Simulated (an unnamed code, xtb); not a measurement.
**C5H5NSe: 9 structures ranked**

9 gas-phase structures of C5H5NSe, from a drawn sample of its isomers (lower ones may exist). Each was relaxed with GFN2-xTB; where two conformers were screened, the lower at r2SCAN-D4/def2-SVP is listed:

A. `C=Cc1ncc[se]1`, a singlet
B. `N#CC1=CC[Se]C1`, a singlet
C. `N#C[C@@H]1C=CC[Se]1`, a singlet
D. `C=Cc1cnc[se]1`, a singlet
E. `N#C[C@@H]1CC=C[Se]1`, a singlet
F. `N#CC1=CCC[Se]1`, a singlet
G. `[SeH]c1ccncc1`, a singlet
H. `C=Cc1cc[se]n1`, a singlet
I. `C=Cc1ccn[se]1`, a singlet

Problem. Estimate their order in r2SCAN-D4/def2-SVP energy at these geometries, lowest first.

Solution. Calculated order at r2SCAN-D4/def2-SVP: G (0.0), A (52.3), D (58.9), B (72.1), F (74.6), I (80.6), H (81.4), C (95.7), E (96.7) kJ/mol. Less than 1 kcal/mol parts B and F; I and H; C and E, so the order within those pairs means little.

Energies above the lowest of each column, in kJ/mol; the last columns are at B3LYP/def2-SVP geometries and were run for some of them only (a dash: not run or not comparable):

```tsv
structure	GFN2-xTB	HF/STO-3G	r2SCAN-D4/def2-SVP	B3LYP/def2-SVP	CCSD(T)/def2-SVP + ΔMP2/def2-TZVPP
G	0.0	46.5	0.0	0.0	0.0
A	49.2	129.0	52.3	69.5	50.0
D	54.1	128.5	58.9	75.4	–
B	96.3	0.0	72.1	74.8	35.5
F	98.4	1.7	74.6	80.1	–
I	54.1	141.1	80.6	93.4	–
H	55.7	145.0	81.4	–	–
C	111.6	26.9	95.7	–	–
E	109.9	27.0	96.7	–	–
```

CCSD(T)/def2-SVP + ΔMP2/def2-TZVPP puts G lowest of those it was run on; HF/STO-3G picks B. CCSD(T)/def2-SVP + ΔMP2/def2-TZVPP orders those it was run on as G (0.0), B (35.5), A (50.0) kJ/mol. Flexible structures stand in one conformer each, not always the lowest. Frequencies (GFN2-xTB) were run for A, B, G alone. The ΔMP2 step shifts differences by up to 14.7 kJ/mol, which makes them less sure. ΔMP2 is the change of the MP2 energy from the smaller to the larger basis.

Over these structures GFN2-xTB departs from r2SCAN-D4/def2-SVP by 15.5 kJ/mol on average once a common shift is removed. The r2SCAN-D4/def2-SVP energy: about 2.4 s on a shared host (unnamed code).

Hardware used for the timed runs behind this: 4 threads of Arm Neoverse V1. The machines were shared with other jobs. The unnamed code was a development build.
